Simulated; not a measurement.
The numbers below are computed, except where a source is named.
Bk3+, 94 electrons, occupied as [Rn] 5f7 6d1 (not the ground configuration). Code: a radial shooting solver on a logarithmic mesh with Libxc functionals. Model: scalar-relativistic Kohn-Sham, PBE, spin-polarised, spherical densities, finite nucleus; open shells are filled with parallel spins first (spin-orbit coupling, left out, can overturn this in heavy ions); Fermi nuclear charge, rms radius 5.82 fm (estimated from 0.836 A^(1/3) + 0.57 fm).

Radial electron density D(r) = 4 pi r^2 rho(r):

| r (bohr) | D(r) (e/bohr) | spin D(r) |
|---|---|---|
| 0.002774 | 87.47 | -0.000278 |
| 0.003229 | 99.07 | -0.000309 |
| 0.003759 | 110.6 | -0.000338 |
| 0.004377 | 121.4 | -0.000363 |
| 0.005095 | 130.7 | -0.000386 |
| 0.005931 | 137.7 | -0.000406 |
| 0.006905 | 141.9 | -0.000429 |
| 0.008039 | 142.6 | -0.000463 |
| 0.009358 | 140.0 | -0.000523 |
| 0.01089 | 134.9 | -0.000630 |
| 0.01268 | 129.1 | -0.000807 |
| 0.01476 | 124.9 | -0.00107 |
| 0.01719 | 125.2 | -0.00142 |
| 0.02001 | 132.0 | -0.00180 |
| 0.0233 | 145.8 | -0.00207 |
| 0.02712 | 164.2 | -0.00199 |
| 0.03157 | 182.0 | -0.00116 |
| 0.03675 | 192.7 | 0.00103 |
| 0.04279 | 191.7 | 0.00557 |
| 0.04981 | 179.3 | 0.0143 |
| 0.05799 | 163.0 | 0.0312 |
| 0.06805 | 153.6 | 0.0667 |
| 0.07922 | 159.7 | 0.133 |
| 0.09223 | 176.2 | 0.257 |
| 0.1074 | 188.1 | 0.468 |
| 0.125 | 180.7 | 0.790 |
| 0.1455 | 154.4 | 1.21 |
| 0.1694 | 127.2 | 1.65 |
| 0.1972 | 118.9 | 1.97 |
| 0.2296 | 129.7 | 1.96 |
| 0.2673 | 139.1 | 1.51 |
| 0.3111 | 127.4 | 0.747 |
| 0.3622 | 96.70 | 0.0814 |
| 0.4217 | 66.35 | 0.0789 |
| 0.4909 | 50.73 | 1.13 |
| 0.5715 | 47.22 | 3.12 |
| 0.6653 | 44.76 | 5.38 |
| 0.7745 | 37.73 | 7.02 |
| 0.9017 | 28.57 | 7.48 |
| 1.05 | 21.17 | 6.82 |
| 1.222 | 16.28 | 5.48 |
| 1.423 | 12.51 | 3.97 |
| 1.669 | 8.689 | 2.58 |
| 1.944 | 5.348 | 1.61 |
| 2.263 | 2.820 | 0.952 |
| 2.634 | 1.280 | 0.534 |
| 3.066 | 0.5087 | 0.276 |
| 3.57 | 0.1804 | 0.126 |
| 4.156 | 0.05665 | 0.0476 |
| 4.838 | 0.01494 | 0.0139 |
| 5.632 | 0.003046 | 0.00297 |
| 6.557 | 0.0004429 | 0.000440 |

D(r) has 4 maxima, at r = 0.00766, 0.0392, 0.110, 0.269 bohr, and minima at 0.0159, 0.0691, 0.193 bohr, inside which lie 1.82, 10.77, 30.17 electrons.

Time and hardware: the calculation behind this took 0.36 s of wall time on one thread (processor not recorded).
